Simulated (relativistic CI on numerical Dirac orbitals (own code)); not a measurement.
Level scheme of Rf74+

Method of calculation: Dirac-Coulomb-Breit CI, separate exchange-only KLI orbitals for each configuration, model QED (radiative potential, 1s self-energy scaled to tabulated hydrogen-like ionisation energies), unscaled Slater integrals (own radial code, finite nucleus).

Configuration list (outside the closed core [Ar]): 3d10 4s2, 3d10 4s 4p, 3d10 4p2, 3d10 4s 4d, 3d10 4s 4f, 3d10 4d2, 3d10 4p 4d, 3d10 4f2, 3d10 4p 4f, 3d10 4d 4f, 3d10 4s 5s, 3d10 4s 5p, 3d10 4s 5d, 3d10 4s 5f, 3d10 4s 5g, 3d10 4s 6s, 3d10 4s 6p, 3d9 4s2 4p, 3d10 4s 6d, 3d10 4s 6f, 3d10 4s 7s, 3d9 4s2 4d, 3d9 4s2 4f, 3d9 4s2 5s, 3d9 4s2 5p, 3d9 4s2 5d. Double excitations out of closed p, d and f shells are left out; levels of such configurations are missing from the list, as are those of other unlisted configurations, and high levels can miss mixing partners. These lack a partner that the ground configuration has and come out too high: 3d9 4s2 4p, 3d9 4s2 4d, 3d9 4s2 4f, 3d9 4s2 5s, 3d9 4s2 5p.

| No. | Configuration | Term | J | E (Ry) | % | Next component (%) | Landé g | jj configuration (%) |
| --- | --- | --- | --- | --- | --- | --- | --- | --- |
| 1 | 3d10 4s2 | 1S | 0 | 0.000 | 100 |  |  | closed (100) |
| 2 | 3d10 4s 4p | 3P° | 0 | 12.122 | 100 |  |  | 4s 4p1/2 (100) |
| 3 | 3d10 4s 4p | 3P° | 1 | 13.121 | 69 | 30 1P° | 1.329 | 4s 4p1/2 (100) |
| 4 | 3d10 4p2 | 3P | 0 | 27.487 | 67 | 32 1S |  | 4p1/2^2 (100) |
| 5 | 3d10 4s 4p | 3P° | 2 | 58.592 | 100 |  | 1.487 | 4s 4p3/2 (100) |
| 6 | 3d10 4s 4p | 1P° | 1 | 60.566 | 69 | 31 3P° | 1.142 | 4s 4p3/2 (100) |
| 7 | 3d10 4p2 | 3P | 1 | 73.063 | 100 |  | 1.489 | 4p1/2 4p3/2 (100) |
| 8 | 3d10 4p2 | 1D | 2 | 73.201 | 63 | 32 3P | 1.148 | 4p1/2 4p3/2 (95) |
| 9 | 3d10 4s 4d | 3D | 1 | 78.408 | 100 |  | 0.488 | 4s 4d3/2 (100) |
| 10 | 3d10 4s 4d | 3D | 2 | 79.077 | 67 | 29 1D | 1.105 | 4s 4d3/2 (95) |
| 11 | 3d10 4s 4d | 3D | 3 | 87.265 | 100 |  | 1.321 | 4s 4d5/2 (100) |
| 12 | 3d10 4s 4d | 1D | 2 | 88.278 | 67 | 32 3D | 1.046 | 4s 4d5/2 (98) |
| 13 | 3d10 4p 4d | 3F° | 2 | 91.139 | 75 | 20 1D° | 0.750 | 4p1/2 4d3/2 (100) |
| 14 | 3d10 4p 4d | 3D° | 1 | 93.317 | 51 | 32 1P° | 0.819 | 4p1/2 4d3/2 (100) |
| 15 | 3d10 4p 4d | 3P° | 2 | 101.207 | 48 | 35 3D° | 1.277 | 4p1/2 4d5/2 (100) |
| 16 | 3d10 4p 4d | 3F° | 3 | 101.296 | 47 | 30 1F° | 1.098 | 4p1/2 4d5/2 (98) |
| 17 | 3d10 4s 4f | 3F° | 2 | 107.373 | 100 |  | 0.657 | 4s 4f5/2 (100) |
| 18 | 3d10 4s 4f | 3F° | 3 | 107.556 | 69 | 31 1F° | 1.045 | 4s 4f5/2 (98) |
| 19 | 3d10 4s 4f | 3F° | 4 | 110.100 | 100 |  | 1.239 | 4s 4f7/2 (100) |
| 20 | 3d10 4s 4f | 1F° | 3 | 110.714 | 67 | 31 3F° | 1.019 | 4s 4f7/2 (97) |
| 21 | 3d10 4p2 | 3P | 2 | 119.681 | 63 | 32 1D | 1.299 | 4p3/2^2 (95) |
| 22 | 3d10 4p 4f | 3G | 3 | 120.687 | 73 | 19 1F | 0.813 | 4p1/2 4f5/2 (100) |
| 23 | 3d10 4p2 | 1S | 0 | 120.809 | 67 | 32 3P |  | 4p3/2^2 (100) |
| 24 | 3d10 4p 4f | 3F | 2 | 121.576 | 44 | 30 1D | 0.892 | 4p1/2 4f5/2 (95) |
| 25 | 3d10 4p 4f | 3D | 3 | 123.882 | 53 | 30 3F | 1.191 | 4p1/2 4f7/2 (100) |
| 26 | 3d10 4p 4f | 3G | 4 | 124.009 | 42 | 32 1G | 1.073 | 4p1/2 4f7/2 (100) |
| 27 | 3d10 4p 4d | 3D° | 2 | 138.481 | 52 | 23 1D° | 1.041 | 4p3/2 4d3/2 (100) |
| 28 | 3d10 4p 4d | 3P° | 0 | 138.865 | 100 |  |  | 4p3/2 4d3/2 (100) |
| 29 | 3d10 4p 4d | 3P° | 1 | 139.018 | 57 | 38 3D° | 1.082 | 4p3/2 4d3/2 (100) |
| 30 | 3d10 4p 4d | 3F° | 3 | 139.094 | 51 | 36 1F° | 1.071 | 4p3/2 4d3/2 (99) |

Energies count from the lowest computed level; ° marks odd parity. Filled j subshells are mostly left out of the jj labels.

The mean weight of the leading LS term, summed over parents, in these 30 levels is 72 %, and that of the leading jj configuration (from the same eigenvectors) 99 %, so jj coupling describes them better and the LS labels are nominal.

At this charge energies of transitions that change n are usually good to better than 1 %, and those within a shell (Δn = 0) to a few per cent.

LS names give the leading component of a level, which can be under half, so a name can repeat, a term be missing and a line seem to break the LS rules.

Run time: the calculation behind this took 2.2 s (wall time) on one thread of Arm Neoverse V1. The host was shared with other jobs.
